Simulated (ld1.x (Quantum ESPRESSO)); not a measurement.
PBE PAW dataset for zirconium (Zr), scalar-relativistic all-electron reference.

- Element: Zr
- Generator: ld1.x (Quantum ESPRESSO) 7.5
- Type: PAW
- Functional: PBE
- Relativity: scalar-relativistic
- Frozen core: [Ar] 3d10
- Valence charge: 12
- Reference configuration: 4s2 4p6 4d3 5s1 5p0
- Partial waves: 4s (bound): rcut 1.75, rcutus 2.25 bohr; 5s (bound): rcut 1.75, rcutus 2.25 bohr; 4p (bound): rcut 2.40, rcutus 2.95 bohr; 5p (bound, empty): rcut 2.40, rcutus 2.95 bohr; 4d (bound): rcut 2.60, rcutus 2.95 bohr; 4d channel at 0.65 Ry: rcut 2.60, rcutus 2.95 bohr
- Local potential: all-electron potential smoothed inside 1.70 bohr (lloc = -1)
- Core correction: Bessel-smoothed model core, default radius (core density twice the valence density)
- Augmentation charge: BESSEL, radius 1.25 bohr

All-electron outer shells of the reference configuration (PBE, scalar-relativistic, ld1.x):

```
shell  level (eV)  outermost node (bohr)  outermost maximum (bohr)
   3p     -315.44                   0.18                      0.40
   3d     -172.48                      –                      0.35
   4s      -52.42                   0.55                      1.08
   4p      -30.51                   0.56                      1.19
   5s       -3.84                   1.48                      3.23
   4d       -2.33                   0.58                      1.65
   5p       -1.18                   1.72                      4.42
```

(1) Is the overlap operator S = 1 + Σ q|β⟩⟨β| positive definite (Bessel basis up to 400 Ry)?

Results:

(1) No: its lowest eigenvalue is -1.692, in the d channel, so the generalised eigenproblem breaks down once the basis is large enough.

Its largest configuration-test error is -3.8 meV (4s2 4p6 4d2 5s2 5p0). Test run stopped at test 2 of 7 (negative rho).

The ghost test of this file was not conclusive. Its overlap operator is not positive definite in a basis up to 400 Ry (lowest eigenvalue d -1.69), so the file is unfit for use: the generalised eigenproblem breaks down once the basis is large enough, and its test numbers describe a broken file.

Cost: the calculation behind this needed 1.9 s of wall time on one thread (processor not recorded).
